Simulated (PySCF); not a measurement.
Work out the structure from these simulated measurements.

Elements present: Al, C, H and N. Monoisotopic mass: 116.0894 u.

| Item | Value |
| --- | --- |
| 13C NMR | chemical shifts (computed TMS as zero) by class: 159.4 (1 C), 46.6 (3 C) ppm [GIAO KT2/pcSseg-1] |
| Polarisability | 98.6 au [B3LYP/def2-SVPD] |
| Dipole | 3.89 D [B3LYP/def2-SVPD] |
| 1H NMR | chemical shifts (computed TMS as zero) by class: 9.18 (1 H), 8.98 (1 H), 4.14 (2 H), 2.46 (9 H) ppm [GIAO KT2/pcSseg-1] |
| Valence photoelectron | vertical ionisation energy: 7.86 eV [ΔSCF B3LYP/def2-SVPD] |
| UV, first state | lowest singlet excitation: 3.56 eV (348 nm, f = 0.000) [TDDFT B3LYP/def2-SVPD] |
| Triplet | lowest triplet excitation (Tamm–Dancoff): 3.00 eV [TDA B3LYP/def2-SVPD] |
| UV, strongest line | among the 10 lowest singlet transitions: S5 at 6.05 eV (205 nm, f = 0.069) [TDDFT B3LYP/def2-SVPD] |
| Rotational structure | rotational constants A, B, C: 3.555, 1.302, 1.203 GHz [PBE0-D3(BJ)/def2-SVP] |
| NMR, other nuclei | isotropic shieldings of nuclei other than C and H, by class: -171 (1 N), 214 (1 N), 434 (1 Al) ppm [GIAO KT2/pcSseg-1] |

Gas-phase values; electronic properties from PySCF, density fitting. Levels stand in brackets. The structure is a single PBE0-D3(BJ)/def2-SVP conformer in the gas phase; no vibrational or solvent corrections. Each NMR value is the plain mean over a class of atoms that symmetry, rotation or inversion makes alike.

Problem. Which formula fits the mass and the elements?

Solution. C4H13AlN2 (calculated 116.0894). No other formula that holds each of these elements comes within 0.0003 u with a fitting electron parity and a possible valence count.

Problem. Give a SMILES that accounts for the data.

Solution. Numbering: `[CH2:1]=[N:2][AlH2-:3][N+:4]([CH3:5])([CH3:6])[CH3:7]`. 4 carbons fall into 2 classes; from least to most shielded: C=N carbon [C1] (159.4 ppm), N-methyl carbon [C5/C6/C7] (46.6 ppm, 3 C). Hydrogen classes from least to most shielded: 1 H on a C=N carbon, C1 (9.18 ppm), 1 H on a C=N carbon, C1 (8.98 ppm), 2 H on an aluminium bonded to 2 N and 2 H, Al3 (4.14 ppm), 9 H on 3 N-methyl carbons, C5/C6/C7 (2.46 ppm, a mean of values up to 1.9 ppm apart in this geometry). The other shieldings belong to: -171 ppm, C=N nitrogen [N2]; 214 ppm, nitrogen bonded to Al and 3 C [N4]; 434 ppm, aluminium bonded to 2 N and 2 H [Al3]. S1 is mainly HOMO→LUMO (weight 0.99); the largest Löwdin shares of the orbital it empties are 0.57 on the C=N nitrogen, 0.18 on the C=N carbon, 0.07 on a hydrogen on a C=N carbon and 0.06 on a hydrogen on a C=N carbon, of the orbital it fills 0.40 on the C=N carbon, 0.36 on the C=N nitrogen and 0.07 on each of 2 atoms of one kind (hydrogen on a C=N carbon). By its constants the optimised geometry is an asymmetric top. Structure: `[AlH2-]([N]=C)[N+](C)(C)C`. The assignments are read from this structure; whether some other isomer fits the data as well wasn't checked.

Shape of the structure used: `[CH2:1]=[N:2][AlH2-:3][N+:4]([CH3:5])([CH3:6])[CH3:7]`: C1–N2–Al3–N4 177°, N2–Al3–N4–C5 59°.

Wall times with 20 atoms in the input: KT2/pcSseg-1 NMR shielding, 66 s; TDDFT B3LYP/def2-SVPD, 2.9 min; PBE0-D3(BJ)/def2-SVP geometry optimisation, 12 min. They ran on one thread of Arm Neoverse N1. This isn't a like-for-like benchmark. The hosts were shared with other jobs, which can slow a run.
